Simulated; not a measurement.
Values are calculated unless marked as measured or tabulated.
Co, 27 electrons, occupied as [Ar] 3d7 4s1 4p1 (not the ground configuration). Level of theory: non-relativistic Kohn-Sham, PBE, spin-polarised, spherical densities, point nucleus; open shells are filled with parallel spins first (a radial shooting solver on a logarithmic mesh with Libxc functionals).

Radial electron density D(r) = 4 pi r^2 rho(r):

r (bohr)  D(r) (e/bohr)  spin D(r)
0.00285           1.171   0.000425
0.003292          1.525   0.000553
0.003771          1.950   0.000707
0.004355          2.520   0.000913
0.00499           3.196    0.00116
0.005762          4.089    0.00148
0.006655          5.197    0.00187
0.007625          6.474    0.00233
0.008805          8.102    0.00290
0.01017           10.04    0.00358
0.01165           12.17    0.00431
0.01346           14.73    0.00517
0.01554           17.57    0.00608
0.0178            20.43    0.00695
0.02056           23.52    0.00780
0.02356           26.33    0.00846
0.0272            28.97    0.00886
0.03142           31.01    0.00886
0.03599           32.16    0.00840
0.04157           32.39    0.00742
0.04801           31.60    0.00611
0.055             30.09    0.00499
0.06352           28.10    0.00474
0.07336           26.32    0.00676
0.08405           25.48     0.0125
0.09706           25.99     0.0249
0.1112            27.91     0.0455
0.1284            31.04     0.0804
0.1483            34.29      0.134
0.1699            36.25      0.210
0.1962            36.01      0.327
0.2266            32.92      0.498
0.2597            27.91      0.725
0.2999            21.88       1.05
0.3436            17.20       1.43
0.3968            14.67       1.90
0.4582            14.84       2.37
0.525             16.49       2.74
0.6063            18.17       2.95
0.7002            18.36       2.94
0.8022            16.73       2.72
0.9265            13.58       2.34
1.07              9.940       1.92
1.226             6.853       1.57
1.416             4.401       1.28
1.622             2.891       1.11
1.873             1.947      0.992
2.163             1.415      0.913
2.478             1.104      0.834
2.862            0.8586      0.723
3.306            0.6463      0.583
3.787            0.4671      0.439
4.374            0.3075      0.297
5.051            0.1864      0.183
5.787            0.1076      0.107
6.683           0.05496     0.0547
7.657           0.02640     0.0264
8.843           0.01062     0.0106
10.21          0.003588    0.00359
11.7           0.001060    0.00106
13.51         0.0002309   0.000231

D(r) has 3 maxima, at r = 0.0399, 0.181, 0.662 bohr, and minima at 0.0861, 0.420 bohr, inside which lie 2.11, 10.72 electrons.

Cost: the run behind this took 0.17 s of wall time on one thread of AMD EPYC 7R43. The host was shared, so the time is rough.
